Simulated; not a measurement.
A set of 12 reactions (ligand exchange), with CCSD(T)/CBS values in kJ/mol:

```tsv
reaction	ΔE
`[NH2][Zn][Br]` + H₂S → `[NH2][Zn][SH]` + HBr	54.8
`C#CBN` + HCl → `NBCl` + `C#C`	-38.9
`CC(=N)C[SiH3]` + `O[BH][AlH2]` → `[AlH2][BH]O[SiH3]` + `CC(C)=N`	-84.6
`[CH3][Al]([CH3])[BH][SiH3]` + `N[SiH3]` → `[SiH3]BN[SiH3]` + `[CH3][AlH][CH3]`	-155.6
`O[SiH2]N[Si](O)(Cl)Cl` + `OBF` → `O[SiH2]OBF` + `N[Si](O)(Cl)Cl`	-28.3
`CO[Si]([SiH3])(Cl)Cl` + `N[SiH2]S` → `N[SiH2]S[SiH3]` + `CO[SiH](Cl)Cl`	-64.5
`[NH2][Zn][AlH][F]` + `CNC` → `C[N](C)[AlH][F]` + `[NH2][ZnH]`	-60.2
`[F][Zn][CH2]BCl` + `OC(F)(F)F` → `FC(F)(F)OBCl` + `[CH3][Zn][F]`	-77.1
`CO[AsH][SiH3]` + `C=C[SiH](C)O` → `C=C[SiH](C)O[SiH3]` + `CO[AsH2]`	-92.1
`[OH][GeH2][SiH3]` + H₂S → `[OH][GeH2][SH]` + SiH₄	-46.5
`C[SiH2]O` + H₂Te → `C[SiH2][TeH]` + H₂O	22.3
`B[CH]([GeH3])C=N` + `NB(O)F` → `NB(F)[O][GeH3]` + `BCC=N`	-20.2
```

Computed with an electronic-structure code on PBE0-D4/def2-TZVP structures; ΔE is electronic, products minus reactants. CCSD(T)/CBS is the MP2 limit (def2-TZVPP, def2-QZVPP) plus CCSD(T) − MP2 in def2-TZVPP, frozen cores. This one scheme is used for every species. Functionals use def2-TZVPP. B3LYP here is the variant with VWN-RPA as its local correlation; programs differ in this. def2 core potentials past Kr. For As, Br, Ge, Te outer-core shells are correlated without core-valence functions, which leaves a few kJ/mol of doubt a bond. Scalar relativity is left out up to krypton. Each species was taken in one conformer, which may not be the lowest.

Task: Give the mean, mean absolute and largest difference (level minus CCSD(T)/CBS, kJ/mol) for: PBE-D4, r2SCAN-D4, PBE0-D4, B3LYP-D4, B2PLYP, PBE, r2SCAN, SCS-MP2/def2-TZVPP, CCSD/def2-TZVPP, CCSD(T)/def2-TZVPP, HF/def2-QZVPP, MP2/def2-QZVPP, SCS-MP2/def2-QZVPP, HF/CBS(def2). (Best estimate.)

Result: Computed: 
```csv
level,mean,mean absolute,largest
PBE-D4,6.3,9.1,21.2
r2SCAN-D4,0.7,2.6,6.1
PBE0-D4,4.3,5.8,12.8
B3LYP-D4,-0.5,3.8,-9.3
B2PLYP,-2.2,4.5,12.7
PBE,6.3,8.1,23.3
r2SCAN,0.6,2.8,7.1
SCS-MP2/def2-TZVPP,-4.2,5.9,-10.5
CCSD/def2-TZVPP,-0.9,3.4,12.1
CCSD(T)/def2-TZVPP,-0.3,2.5,8.8
HF/def2-QZVPP,-8.0,17.0,-45.0
MP2/def2-QZVPP,-3.3,4.2,-10.8
SCS-MP2/def2-QZVPP,-4.4,5.3,-8.8
HF/CBS(def2),-8.1,17.1,-45.2
```

The largest T1 diagnostic in the set is 0.016, for `[NH2][ZnH]` (customary mark 0.02).

CCSD(T)/CBS is a level of theory with its own doubt, and the functionals carry their triple-zeta basis error, so these figures describe this set and don't rank the functionals.

Wall-clock times of runs on species here (2 to 16 atoms): PBE-D4/def2-TZVPP single point (47 runs), 0.2 to 15 s each on 2 to 4 threads, plus one NVIDIA H100 GPU for 3 of the runs; r2SCAN-D4/def2-TZVPP single point (47 runs), 0.45 to 21 s each on 2 to 4 threads, plus one NVIDIA H100 GPU for 3 of the runs; MP2/def2-QZVPP single point (30 runs), 3.4 to 62 s each on 2 to 4 threads, plus one NVIDIA H100 GPU for 6 of the runs; PBE0-D4/def2-TZVP vibrational analysis (36 runs), 0.8 s to 13 min each on 2 to 4 threads, plus one NVIDIA H100 GPU for one of the runs. They ran on various AMD EPYC, Arm Neoverse and Intel Xeon processors (where recorded). Some hosts and some GPUs were shared, so the times are rough. The program was a development build.
